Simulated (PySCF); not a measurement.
# MP2, SCS-MP2 and SOS-MP2 from spin components

System: C$_{3}$H$_{11}$Si$_{3}$, charge +1, singlet, at a GFN2-xTB geometry (a state made from the parent by changing its charge). Level: MP2/STO-3G in PySCF. Sums are taken with unrounded values, so a last digit can differ.

The PySCF input:
```python
from pyscf import gto, scf, mp

mol = gto.M(
    atom='''
C     1.62216522   -0.45922490   -0.84338670
Si    0.38337537   -1.73916323   -0.31350314
C    -1.39476091   -1.20510418   -0.39493616
Si   -1.70957620    0.42269355    0.65805185
C    -0.40501302    1.68179612    0.07252196
Si    1.43455159    1.20002109    0.19069345
H     1.48411146   -0.19569501   -1.89219992
H     2.65054294   -0.80756342   -0.74599574
H     0.78599762   -2.98280475    0.32664587
H    -1.68606132   -0.97946169   -1.42097005
H    -2.07939048   -1.97695212   -0.04291549
H    -1.48520936    0.03871938    2.05370406
H    -3.08123531    0.84201252    0.38307377
H    -0.62797222    1.96414769   -0.95780627
H    -0.54359001    2.59192526    0.65401293
H     1.80297095    0.85166124    1.56493299
H     2.32857740    2.17948881   -0.42106704
''',
    basis='sto-3g',
    charge=1,
    verbose=4,
)

mf = scf.RHF(mol)
mf.kernel()

pt = mp.MP2(mf)
pt.kernel()
print('E(MP2) = %.10f' % pt.e_tot)
```

It gave an SCF energy of -975.347038 Eh, a same-spin correlation energy of -0.038409 Eh and an opposite-spin one of -0.251478 Eh.

Work out the MP2, SCS-MP2 (6/5 and 1/3) and SOS-MP2 (1.3 and 0) correlation and total energies.

MP2: -0.251478 + (-0.038409) = -0.289887 Eh, total -975.636925 Eh, as the program printed. SCS-MP2: 1.2 × (-0.251478) + (-0.038409)/3 = -0.314577 Eh, total -975.661614 Eh. SOS-MP2: 1.3 × (-0.251478) = -0.326921 Eh, total -975.673959 Eh. Opposite spins carry 87 % of the MP2 correlation; same-spin pairs are already kept apart by exchange.
